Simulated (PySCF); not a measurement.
**Frontier orbitals and the lowest excitations**

Ti(SMe)2Cl2, C2H6Cl2S2Ti (singlet state).
Z-matrix (Å and degrees, PBE0-D3(BJ)/def2-SVP geometry), rows numbered from 1:
```
Ti
S   1  2.2332
C   2  1.8318  1   97.04
H   3  1.0982  2  110.18  1   -70.03
H   3  1.0983  2  106.86  1   170.92
H   3  1.0990  2  110.87  1    52.28
S   1  2.2326  2  107.40  3   173.90
C   7  1.8306  1   98.77  2  -171.86
H   8  1.0984  7  110.66  1   -60.91
H   8  1.0983  7  106.78  1  -179.79
H   8  1.0984  7  110.29  1    61.25
Cl  1  2.1866  2  110.10  3    56.16
Cl  1  2.1920  2  110.09  3   -64.50
```

Level of theory: PySCF 2.14.0, density-fitted response routines, TDDFT wB97X-D/def2-SVPD, vertical, gas phase, core orbitals frozen in the response. Note that the optimisation stopped short of convergence; the values belong to its last geometry.

Kohn–Sham orbitals with the atoms that hold most of them (Löwdin shares over 4%, at most four atoms; ? is withheld):

```json
{"orbital": "LUMO+2", "ε (eV)": "-0.79", "atoms": "Ti1 67%, Cl12 10%, Cl13 10%, S2 6%"}
{"orbital": "LUMO+1", "ε (eV)": "-1.23", "atoms": "Ti1 73%, S7 8%, S2 8%, Cl12 5%"}
{"orbital": "LUMO", "ε (eV)": "?", "atoms": "?"}
{"orbital": "HOMO", "ε (eV)": "-9.41", "atoms": "?"}
{"orbital": "HOMO-1", "ε (eV)": "-9.58", "atoms": "S7 33%, S2 32%, Cl13 8%, Ti1 7%"}
{"orbital": "HOMO-2", "ε (eV)": "-10.52", "atoms": "S7 32%, S2 28%, Ti1 19%, C8 6%"}
{"orbital": "HOMO-3", "ε (eV)": "-10.64", "atoms": "S2 32%, S7 29%, Ti1 17%, C3 7%"}
```

**Question.** Give the leading atoms of the LUMO.

**Answer.** Ti1 (bonded to 2 Cl and 2 S) 74%; S7 (bonded to C and Ti) 6%; S2 (bonded to C and Ti) 6%. By element: titanium 74%, sulfur 13%.

**Question.** Which atoms hold the HOMO, and with what shares?

**Answer.** S2 (bonded to C and Ti) 33%; S7 (bonded to C and Ti) 32%; Ti1 (bonded to 2 Cl and 2 S) 9%; Cl13 (bonded to Ti) 7%. By element: sulfur 65%, titanium 9%, chlorine 7% or more.

**Question.** What is the LUMO energy, and the HOMO–LUMO gap?

**Answer.** ε(LUMO) = -1.78 eV; the gap is 7.63 eV (0.2803 hartree).

**Question.** The HOMO–LUMO gap is 7.63 eV. Where does the response calculation put the lowest singlet, and from which orbitals?

**Answer.** S1 is at 2.62 eV (f = 0.0002), 5.01 eV below the gap, made of HOMO→LUMO (98%). Without the coupling terms of the response equations the lowest excitation would equal the gap.

**Question.** One configuration dominates each of S1, S2, S3, S4 and S5. Which, and how do the shares of the two leading atoms of either orbital change from the occupied to the empty one?

**Answer.** 
- S1 (2.62 eV, f 0.0002), HOMO→LUMO (98%): S2 33% → 6%, S7 32% → 6%, Ti1 9% → 74%; the Löwdin share of titanium is 9% in HOMO and 74% in LUMO (ligand-to-metal charge transfer by this measure)
- S2 (2.84 eV, f 0.0019), HOMO-1→LUMO (98%): S7 33% → 6%, S2 32% → 6%, Ti1 7% → 74%; the Löwdin share of titanium is 7% in HOMO-1 and 74% in LUMO (ligand-to-metal charge transfer by this measure)
- S3 (3.45 eV, f 0.0001), HOMO-2→LUMO (79%): S7 32% → 6%, S2 28% → 6%, Ti1 19% → 74%; the Löwdin share of titanium is 19% in HOMO-2 and 74% in LUMO
- S4 (3.52 eV, f 0.0086), HOMO→LUMO+1 (75%): S2 33% → 8%, S7 32% → 8%, Ti1 9% → 73%; the Löwdin share of titanium is 9% in HOMO and 73% in LUMO+1
- S5 (3.72 eV, f 0.024), HOMO-1→LUMO+1 (73%): S7 33% → 8%, S2 32% → 8%, Ti1 7% → 73%; the Löwdin share of titanium is 7% in HOMO-1 and 73% in LUMO+1

Löwdin shares depend on the basis, the more so with diffuse functions.

The TDDFT wB97X-D/def2-SVPD run behind this (13 atoms in its input) took 3.4 min (wall time) on one thread of Intel Xeon at 2.5 GHz, with a peak memory of 1.2 GiB. The host was shared with other jobs.
